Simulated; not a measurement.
Reactions of `C[SiH](Cl)CN`.

Program: an electronic-structure code. Geometries: PBE0-D4/def2-TZVP. ΔE: electronic, gas phase. CBS: MP2 limit from def2 TZ/QZ plus the TZ coupled-cluster correction, frozen cores. This one scheme is used for every species. DFT in def2-TZVPP. Elements past krypton have def2 core potentials. For Hf, I, Se outer-core shells are correlated without core-valence functions, which leaves a few kJ/mol of doubt a bond. Scalar relativity is left out up to krypton. One conformer a species, not always the lowest.

| reaction | ωB97X-V (kJ/mol) | PBE-D4 (kJ/mol) |
| --- | --- | --- |
| `C[SiH](Cl)CN` + `NC=[Se]` → `CNC=[Se]` + `NC[SiH2]Cl` | 62 | 64 |
| `C[SiH](Cl)CN` + `[NH2][Hf]([NH2])([Cl])[Cl]` → `C[SiH](N)CN` + `[NH2][Hf]([Cl])([Cl])[Cl]` | -35 | -33 |
| `C[SiH](Cl)CN` + `N=CS` → `NC/N=C/S` + `C[SiH2]Cl` | 33 | 33 |
| `C[SiH](Cl)CN` + `S[SiH2]Cl` → `C[SiH](Cl)S[SiH2]Cl` + CH₃NH₂ | -73 | -77 |
| `C[SiH](Cl)CN` + HI → `C[SiH](Cl)I` + CH₃NH₂ | -89 | -92 |
| `C[SiH](Cl)CN` + H₂O → `C[SiH](O)Cl` + CH₃NH₂ | -109 | -99 |
| `C[SiH](Cl)CN` + `N[SiH3]` → `NC[SiH2]N` + `C[SiH2]Cl` | 3 | 2 |

Problem. Give the CCSD(T)/CBS values in the same order. (Estimate.)

Solution. The calculation gave: 64, -36, 34, -77, -95, -106, 3 kJ/mol.

Largest T1 diagnostic: 0.017, for `NC=[Se]`.

Wall times of runs on species here: PBE0-D4/def2-TZVP vibrational analysis (13 runs), 0.8 s to 2.5 min each. They ran on 2 to 4 threads of various Arm Neoverse and Intel Xeon processors (where recorded). Some shared hosts; development build.
